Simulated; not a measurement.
Values are calculated unless marked as measured or tabulated.
The rhenium ion Re3+, configuration [Xe] 4f14 5d3 6p1 (not the ground configuration).

Level of theory: Dirac Kohn-Sham, PBEsol, spin-unpolarised, spherical densities, point nucleus; open shells are shared between the two j in proportion to 2j + 1 (a radial shooting solver on a logarithmic mesh with Libxc functionals).

Energy parts (hartree):
total: -16710.5135
kinetic: 18901.0163
electron-nucleus: -41723.9663
Hartree: 6439.3180
exchange-correlation: -326.8814

Orbitals (lengths in bohr, moments of r in powers of bohr; r(max) is where P^2 peaks):
orbital      occ.  eigenvalue (hartree)   <1/r>   r(max)
1s1/2           2             -2630.237   88.79  0.01124
2s1/2           2             -456.7920   21.64  0.06473
2p1/2           2             -437.1292   21.60  0.04803
2p3/2           4             -384.2455   18.04  0.05497
3s1/2           2             -106.7326   7.943   0.1823
3p1/2           2             -97.96277   7.857   0.1705
3p3/2           4             -86.47916   6.934   0.1848
3d3/2           4             -71.75898   6.830   0.1445
3d5/2           6             -69.26572   6.614   0.1485
4s1/2           2             -23.28301   3.343   0.4131
4p1/2           2             -19.62692   3.233   0.4125
4p3/2           4             -16.94457   2.911   0.4424
4d3/2           4             -10.94510   2.699   0.4382
4d5/2           6             -10.44953   2.622   0.4476
4f5/2           6              -2.89375   2.183   0.4141
4f7/2           8              -2.80120   2.152   0.4190
5s1/2           2              -4.40256   1.315   0.9368
5p1/2           2              -3.28512   1.191   0.9996
5p3/2           4              -2.86710   1.081    1.080
5d3/2         1.2              -1.37795  0.8044    1.334
5d5/2         1.8              -1.33384  0.7818    1.368
5f5/2           0              -0.41430  0.3101    3.353
5f7/2           0              -0.41329  0.3088    3.369
6s1/2           0              -1.16477  0.5210    2.255
6p1/2    0.333333              -0.90213  0.4506    2.584
6p3/2    0.666667              -0.83794  0.4207    2.773
6d3/2           0              -0.50977  0.3128    3.835
6d5/2           0              -0.50191  0.3085    3.904
7p1/2           0              -0.41708  0.2368    5.455

The highest occupied level is 6p3/2 at -22.801 eV. The configuration is held as typed, so some empty levels lie below it. The density falls to 0.001 e/bohr^3 at r = 4.03 bohr.

Cost: the run behind this needed 0.25 s on one thread (processor not recorded).
